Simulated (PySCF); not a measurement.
**Am+: ionisation energy**

Am+ [Rn] 5f7 7s1 (9S) → Am(2+) [Rn] 5f7 (8S), as a difference of total energies. All numbers are calculated (PySCF 2.14, scalar relativity by spin-free X2C-1e, in cc-pVDZ-X2C (9s8p6d4f1g, 100 functions)). Correlated levels: valence: [Xe] 4f14 5d10 frozen; valence and next inner shell: [Kr] 4d10 4f14 frozen. The calculations carry no spin-orbit coupling.

Problem. Order these methods by the ionisation energy they give, lowest first.
A. MP2 (valence and next inner shell)
B. MP2 (valence)
C. SCS-MP2 (valence and next inner shell)
D. LDA

Solution. C (11.561 eV), B (11.761 eV), A (11.858 eV), D (12.370 eV).

Errors of the correlated levels include the incompleteness of this basis and the frozen core.

For comparison: 11.7 ± 0.4 eV (semi-empirical (NIST evaluation); NIST Atomic Spectra Database, ionization energies).
